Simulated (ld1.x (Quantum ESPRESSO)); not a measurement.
# Cutoff test, Ho, TM

```
Element                 : Ho
Generator               : ld1.x (Quantum ESPRESSO) 7.5
Type                    : norm-conserving Troullier–Martins (Kleinman–Bylander form)
Functional              : Wu–Cohen
Relativity              : scalar-relativistic
Frozen core             : [Kr] 4d10 4f10
Valence charge          : 11
Reference configuration : 5s2 5p6 5d1 6s1.5 6p0 (charge +0.5)
Partial waves           : 5s (bound): rc 2.15 bohr; 5p (bound): rc 1.50 bohr; 5d (bound): rc 3.10 bohr
Local potential         : all-electron potential smoothed inside 1.95 bohr (lloc = -1)
Core correction         : a·sin(br)/r model core, default radius (core density twice the valence density)
```

Occupied shells without a wave of their own: 6s. They enter only through the test configuration that unscreens the potential, and ld1.x also counts them in the model core charge.

The pseudo-atom Hamiltonian at the reference potential is diagonalised in spherical Bessel functions j_l(qr) that vanish at 20 bohr, with q² up to the cutoff. All-electron valence levels (Ry): 5s -4.2280, 6s -0.5108, 5p -2.3699, 6p -0.2547, 5d -0.3747.

Task: How do the lowest levels (Ry) of each channel move with the cutoff, and are there ghosts?

Result:

| cutoff (Ry) | s #1 | s #2 | s #3 | p #1 | p #2 | d #1 | d #2 | f #1 | f #2 | Σ f·Δε (mRy) |
| --- | --- | --- | --- | --- | --- | --- | --- | --- | --- | --- |
| 8 | -4.1976 | -0.5190 | -0.1013 | -2.1752 | -0.2330 | -0.3049 | -0.0347 | 0.0195 | 0.1177 | 1302.3 |
| 15 | -4.2137 | -0.5204 | -0.1017 | -2.2659 | -0.2417 | -0.3703 | -0.0413 | 0.0195 | 0.1175 | 658.4 |
| 21 | -4.2263 | -0.5209 | -0.1017 | -2.2935 | -0.2447 | -0.3746 | -0.0417 | 0.0195 | 0.1175 | 462.6 |
| 35 | -4.2274 | -0.5212 | -0.1018 | -2.3610 | -0.2520 | -0.3746 | -0.0417 | 0.0195 | 0.1175 | 54.7 |
| 45 | -4.2279 | -0.5214 | -0.1018 | -2.3671 | -0.2527 | -0.3747 | -0.0417 | 0.0195 | 0.1175 | 16.8 |
| 60 | -4.2280 | -0.5214 | -0.1019 | -2.3675 | -0.2527 | -0.3747 | -0.0417 | 0.0195 | 0.1175 | 14.2 |
| 80 | -4.2280 | -0.5214 | -0.1019 | -2.3694 | -0.2530 | -0.3747 | -0.0417 | 0.0195 | 0.1175 | 2.6 |
| 110 | -4.2280 | -0.5214 | -0.1019 | -2.3698 | -0.2530 | -0.3747 | -0.0417 | 0.0195 | 0.1175 | 0.5 |
| 400 | -4.2280 | -0.5214 | -0.1019 | -2.3699 | -0.2530 | -0.3747 | -0.0417 | 0.0195 | 0.1175 | 0.0 |

Result: no extra level below or beside the all-electron valence levels (s, p, d, f tested); 10 mRy is reached at 70 Ry and 1 mRy at 90 Ry.

ld1.x takes every shell without a wave as core, so the model core holds the 6s electrons as well and exchange and correlation see them twice. This cancels in the reference configuration, but the file is broken for other ones, and its errors say nothing about a proper core correction. Its largest configuration-test error is -860 meV.

Run time: the calculation behind this needed 3.8 s on one thread (processor not recorded).
